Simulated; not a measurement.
Reactions of `BC=CO[SiH3]`.

Gas-phase electronic energies from the program, PBE0-D4/def2-TZVP geometries. CCSD(T)/CBS is the MP2 limit (def2-TZVPP, def2-QZVPP) plus CCSD(T) − MP2 in def2-TZVPP, frozen cores. This one scheme is used for every species, atoms too. Double bonds are as drawn, so ΔE can hold a change between cis and trans. DFT in def2-TZVPP. Open shells (•) are unrestricted, without spin–orbit coupling. Spin–orbit coupling would lower the free atoms: a little for B, C, O, Si. def2 core potentials past Kr. For Ga, In, Sn, Te outer-core shells are correlated without core-valence functions, so the limit isn't a true one: a few kJ/mol of doubt a bond, and 10 to 20 or more in all where bonds break to atoms. Scalar relativity is left out up to krypton. Each species was taken in one conformer, which may not be the lowest.

| reaction | CCSD/CBS(def2) (kJ/mol) | PBE-D4 (kJ/mol) | PBE0-D4 (kJ/mol) | CCSD(T)/CBS(def2) (kJ/mol) |
| --- | --- | --- | --- | --- |
| `B/C=C/O[SiH3]` + `C[O][SnH]([OH])[Cl]` → `C[O][SnH]([Cl])[O][SiH3]` + `B/C=C/O` | -35 | -32 | -35 | -35 |
| `B/C=C/O[SiH3]` + H₂O → `B/C=C/O` + `O[SiH3]` | -10 | -16 | -15 | -9 |
| `B/C=C/O[SiH3]` + `[CH3][In]([OH])[F]` → `[CH3][In]([F])[O][SiH3]` + `B/C=C/O` | -36 | -31 | -35 | -35 |
| `B/C=C/O[SiH3]` → B• + 2 C• + 7 H• + O• + Si• | 4442 | 4581 | 4514 | 4503 |
| `B/C=C/O[SiH3]` + `SC1CO1` → `[SiH3]C1(S)CO1` + `B/C=C/O` | 85 | 65 | 72 | 80 |
| `B/C=C/O[SiH3]` + H–F → `F[SiH3]` + `B/C=C/O` | -55 | -58 | -56 | -53 |
| `B/C=C/O[SiH3]` → `B[SiH2]/C=C/O` | 162 | 108 | 120 | 150 |
| `B/C=C/O[SiH3]` + `S[SiH](Cl)[O][GaH2]` → `B/C=C\O[SiH2][GaH2]` + `O[SiH](S)Cl` | 101 | 80 | 85 | 100 |
| `B/C=C/O[SiH3]` + H₂Te → `[SiH3]O/C=C\[TeH]` + BH₃ | 82 | 95 | 94 | 80 |
| `B/C=C/O[SiH3]` → `B/C=C/O` + `[SiH2]` | 306 | 297 | 308 | 308 |

Largest T1 diagnostic: 0.016, for `[CH3][In]([OH])[F]`.

Wall-clock times of runs on species here (2 to 14 atoms): PBE-D4/def2-TZVPP single point (20 runs), 0.2 to 9.1 s each on 2 to 4 threads, plus one NVIDIA H100 GPU for 2 of the runs; PBE0-D4/def2-TZVP vibrational analysis (14 runs), 0.8 s to 3.1 min each on 2 to 4 threads, plus one NVIDIA H100 GPU for 2 of the runs. They ran on various AMD EPYC, Arm Neoverse and Intel Xeon processors (where recorded). Some hosts and some GPUs were shared, so the times are rough. The program was a development build.
